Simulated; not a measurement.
Species: SiH₃I, charge 0, singlet. SiH3I (SMILES [SiH3]I).
B3LYP-D3(BJ)/def2-TZVP minimum from the program:
```xyz
5

Si    -1.8417     0.0322    -0.0097
I      0.6171    -0.0108     0.0032
H     -2.2812     1.4043    -0.3298
H     -2.3208    -0.3665     1.3282
H     -2.3180    -0.9169    -1.0347
```

Property: atomisation energy (electronic, to ground-state atoms), in kcal/mol. Open shells are spin-unrestricted; no spin-orbit coupling. Correlated methods leave the cores frozen (noble-gas shells, and filled d and f shells in the p block). Past Kr the def2 sets carry scalar-relativistic core potentials. CBS(X,Y): correlation extrapolated as X^-3, Hartree-Fock from the larger set. A bracket is a step between two methods taken in the basis named. For partners of very few electrons the exact lower level stands in for a higher one. Spin-orbit terms, left out, reach several kcal/mol for Br and I, and more for heavier atoms.

CCSD(T)/CBS(def2-TZVPP,def2-QZVPP) + [CCSDT(Q) - CCSD(T)]/def2-TZVPP + [CCSDTQ - CCSDT(Q)]/def2-SVP gives 310.6 kcal/mol.

**Question.** How far off this value is PBE/def2-TZVPD, in which direction, and which of these levels come nearer: r2SCAN/def2-TZVPD, B3LYP/def2-TZVPD, PBE0/def2-TZVPD, wB97M-V/def2-TZVPD, B2PLYP/def2-TZVPD, CCSD(T)/CBS(def2-TZVPP,def2-QZVPP)?

**Answer.** PBE gives 302.5 kcal/mol, 8.1 kcal/mol below it. Differences of the others: r2SCAN/def2-TZVPD -2.2; B3LYP/def2-TZVPD -6.2; PBE0/def2-TZVPD -7.5; wB97M-V/def2-TZVPD -2.9; B2PLYP/def2-TZVPD -8.3; CCSD(T)/CBS(def2-TZVPP,def2-QZVPP) 0.0 kcal/mol. Nearer than PBE: r2SCAN/def2-TZVPD, B3LYP/def2-TZVPD, PBE0/def2-TZVPD, wB97M-V/def2-TZVPD, CCSD(T)/CBS(def2-TZVPP,def2-QZVPP).
